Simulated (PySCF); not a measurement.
Geometry (Å), X unknown:
| atom | x | y | z |
| --- | --- | --- | --- |
| X1 | 0.02 | -0.02 | -2.56 |
| N2 | 0.03 | -0.01 | -0.26 |
| C3 | 0.02 | 0.00 | 0.89 |
| C4 | 0.01 | 0.00 | 2.34 |
| H5 | -1.03 | -0.05 | 2.70 |
| H6 | 0.48 | 0.92 | 2.71 |
| H7 | 0.57 | -0.87 | 2.72 |
| F8 | 1.95 | -0.02 | -2.84 |
| F9 | -0.97 | 1.65 | -2.85 |
| F10 | -0.96 | -1.68 | -2.84 |

Total charge 0, multiplicity 1, PBE0-D3(BJ)/def2-SVP geometry.

GIAO shieldings of the other atoms, PBE0, x2c-TZVPall-2c with free s on X and pcSseg-1 elsewhere, two-component X2C with screened spin–orbit coupling, gas phase (PySCF).

```
    atoms  spin-free (ppm)  with spin–orbit (ppm)
F8/F9/F10            395.2                  396.4
       N2             26.7                   24.7
       C3             61.7                   61.6
       C4            183.2                  183.7
 H5/H6/H7            29.00                  29.02
```

The difference holds spin–orbit coupling and the nuclei's own spin-dependent field terms, which count from fluorine on.

Question: What is X, and roughly what is its own shielding with spin–orbit coupling?

Answer: X is indium (In); σ = 4370 ppm at X1. The compound is SMILES CC#[N]->[In]([F])([F])[F], C₂H₃F₃InN.

Of two timed runs behind this (inputs of 10 atoms), the shorter took 59 s of wall time and the longer 3.1 min, on one thread of Arm Neoverse V1. The hosts were shared, so the times are rough.
